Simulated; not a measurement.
Question: Coherent X-ray form factor from a spherical all-electron density. All-electron calculation, Dirac Kohn-Sham, PBE, spin-unpolarised, spherical densities, finite nucleus; Fermi nuclear charge, rms radius of each element as measured or else 0.836 A^(1/3) + 0.57 fm. Program: a radial shooting solver on a logarithmic mesh with Libxc functionals.

| sin(theta)/lambda (1/angstrom) | f0 (electrons) |
|---|---|
| 0.05 | 91.163 |
| 0.1 | 88.790 |
| 0.15 | 85.248 |
| 0.2 | 81.010 |
| 0.25 | 76.522 |
| 0.3 | 72.122 |
| 0.4 | 64.251 |
| 0.5 | 57.798 |
| 0.6 | 52.451 |
| 0.8 | 43.926 |
| 1 | 37.419 |
| 1.25 | 31.161 |
| 1.5 | 26.171 |
| 2 | 18.996 |

The species is in the configuration that NIST lists as its ground one. Which atom or ion scatters so?

Answer: The curium ion Cm4+, [Rn] 5f6. Extrapolating in s^2 from the first two rows gives f0(0) = 92.0, near the electron count 92; among species with that count, the fall with angle is slower the higher Z, and the table is that of Z = 96; from so few rows the species is fixed only to a neighbour or two.

Time and hardware: the run behind this took 0.18 s on one thread (processor not recorded).
